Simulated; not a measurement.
Charge is removed step by step from the 3p down level of the potassium ion K2+, starting from [Ne] 3s2 3p(up 3, down 2). All-electron calculation, scalar-relativistic Kohn-Sham, BLYP, spin-polarised, spherical densities, finite nucleus; Fermi nuclear charge, rms radius 3.4349 fm. Program: a radial shooting solver on a logarithmic mesh with Libxc functionals. At the starting occupation the eigenvalue is -38.414 eV. Estimate the energy to remove one whole electron from this level, the eigenvalue at the end, and how far E(n) bends from a straight line.

Answer. Delta-SCF 45.662 eV; final eigenvalue -53.062 eV; the deviation from the straight line is -1.831 eV at 0.5 electron removed, the largest on the grid computed. Slater's transition state (half an electron removed) gives 45.631 eV. Integrating minus the eigenvalue over the occupation (Janak's theorem) gives 45.667 eV. In this scalar-relativistic scheme the density is built from large components alone, so the theorem holds only approximately. The mean slope of the eigenvalue, de/dn, is 14.6 eV per electron. Ionisation energy of K2+ in the NIST Atomic Spectra Database: 45.803 eV (semi-empirical).

Timing: 5 timed runs behind this took 0.14 to 0.15 s of wall time each (median 0.15 s), on one thread (processor not recorded).
